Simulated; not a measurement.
Neutral silver, configuration [Kr] 4d9.75 5s1 5p0.25 (fractional occupations, a model configuration).

Method: Dirac Kohn-Sham, PBEsol, spin-unpolarised, spherical densities, finite nucleus; open shells fill j = l - 1/2 first; Fermi nuclear charge, rms radius 4.5454 fm; computed with a radial shooting solver on a logarithmic mesh with Libxc functionals.

Energy parts (eV):
part                       energy
total                 -144615.859
kinetic                151326.989
electron-nucleus      -350722.630
Hartree                 58774.311
exchange-correlation    -3994.529

Orbitals (lengths in bohr, moments of r in powers of bohr; r(max) is where P^2 peaks):
orbital,occ.,eigenvalue (eV),r(max),<r^4>,<r^2>,<1/r>
1s1/2,2,-25301.69,0.02016,4.457e-06,0.001309,49.41
2s1/2,2,-3725.958,0.1141,0.0007913,0.02142,11.38
2p1/2,2,-3463.256,0.08820,0.0005152,0.01600,11.37
2p3/2,4,-3288.082,0.09246,0.0005939,0.01733,10.68
3s1/2,2,-684.1195,0.3330,0.03712,0.1555,3.981
3p1/2,2,-579.5962,0.3193,0.03675,0.1509,3.887
3p3/2,4,-548.6796,0.3293,0.04118,0.1600,3.720
3d3/2,4,-363.4394,0.2721,0.03731,0.1410,3.557
3d5/2,6,-357.2108,0.2749,0.03868,0.1437,3.514
4s1/2,2,-96.4033,0.8222,1.342,0.9422,1.523
4p1/2,2,-63.4799,0.8593,1.917,1.098,1.400
4p3/2,4,-58.3602,0.8844,2.189,1.171,1.346
4d3/2,4,-9.0813,1.028,12.47,2.367,0.9890
4d5/2,5.75,-8.5121,1.040,13.60,2.458,0.9724
5s1/2,1,-5.0613,2.452,206.9,10.88,0.4206
5p1/2,0.25,-1.1605,3.460,1745,28.75,0.2701
5p3/2,0,-1.0246,3.646,2197,32.22,0.2550

The highest occupied level is 5p1/2 at -1.160 eV. The electron density at the nucleus is 1.455e+05 e/bohr^3.

The calculation behind this took 0.12 s on one thread (processor not recorded).
